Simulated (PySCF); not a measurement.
Trend along the halogens: MO molecules

PBE0 with double-zeta basis sets in PySCF, for the lowest determinant that a PBE0 search found; no spin–orbit coupling. De refers to high-spin ground-configuration atoms. A positive dipole means M(−)O(+).

```csv
M,basis,state (unpaired electrons),Re (Å),ωe (cm⁻¹),De (eV),μ (D)
F,def2-SVP,doublet (π ↑),1.324,1171,2.39,-0.06
I,x2c-SVPall,doublet (π ↑),1.923,651,2.15,-2.36
At,def2-SVP,doublet (π ↑),2.037,590,1.89,-2.76
```

The shortest bond is that of OF (1.324 Å), the longest that of AtO (2.037 Å).

The rows differ in basis set, which adds steps of its own.

Relativity is treated differently too: F no relativity; I spin-free X2C; At scalar-relativistic core potentials.

Down a group bonds as a rule get longer and wavenumbers fall, partly through the reduced mass; this series shows no clear exception.

Spin–orbit coupling is left out, which matters for elements this heavy, above all for dissociation energies. States were picked by a PBE0 search and need not be the measured ground states.
